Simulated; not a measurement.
Harmonic frequencies (cm⁻¹) at PBE0-D4/def2-TZVP from the program: 65, 109, 212, 266, 309, 326, 377, 401, 602, 635, 699, 749, 778, 812, 815, 848, 883, 929, 954, 1001, 1048, 1178, 1317, 1399, 2194, 2728, 3095, 3151, 3671, 3935.

Each molecule was computed in one conformer, which needn't be the lowest.

Q: Which molecule is it?
A. `C[SiH2]CS`
B. `N[Si]1(S)CBO1`
C. `O[SiH]1CB(S)N1`
D. `CB/C=C/O`

A: C.

Wall-clock times of runs on species here: PBE0-D4/def2-TZVP vibrational analysis (4 runs), 72 s to 4.5 min each. They ran on 4 threads of various AMD EPYC, Arm Neoverse and Intel Xeon processors. Shared hosts; development build.
